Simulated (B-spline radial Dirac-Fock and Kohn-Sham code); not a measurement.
## Auger parameter of uranium: the K level and its strongest K-LL line

Model: ΔSCF Dirac-Fock with Breit, self-energy and vacuum polarisation, finite nucleus, configuration average. Program: a B-spline atomic structure program. The modified Auger parameter α′ is the binding energy plus the kinetic energy of the Auger electron; it does not depend on the energy zero. For free ions it tends to fall with charge, since less charge screens the final holes.

```
species           configuration  binding 1s (eV)  Auger line  kinetic (eV)   α′ (eV)
      U        [Rn] 5f3 6d1 7s2         115597.9    L2L3 J=2       77125.4  192723.3
      U            [Rn] 5f3 6d3         115595.5    L2L3 J=2       77129.5  192724.9
      U        [Rn] 5f1 6d3 7s2         115607.9    L2L3 J=2       77112.6  192720.5
     U⁺            [Rn] 5f3 7s2         115606.3    L2L3 J=2       77115.2  192721.5
    U²⁺                [Rn] 5f4         115607.4    L2L3 J=2       77115.2  192722.6
    U³⁺                [Rn] 5f3         115622.4    L2L3 J=2       77097.2  192719.7
    U⁴⁺                [Rn] 5f2         115639.3    L2L3 J=2       77077.7  192717.0
    U⁵⁺                [Rn] 5f1         115657.6    L2L3 J=2       77056.8  192714.4
    U⁶⁺  [Xe] 4f14 5d10 6s2 6p6         115677.4    L2L3 J=2       77034.5  192711.8
    U⁷⁺  [Xe] 4f14 5d10 6s2 6p5         115694.9    L2L3 J=2       77016.6  192711.5
```

Values without a named source are computed, but for edge energies of neutral atoms, which are taken from tables.
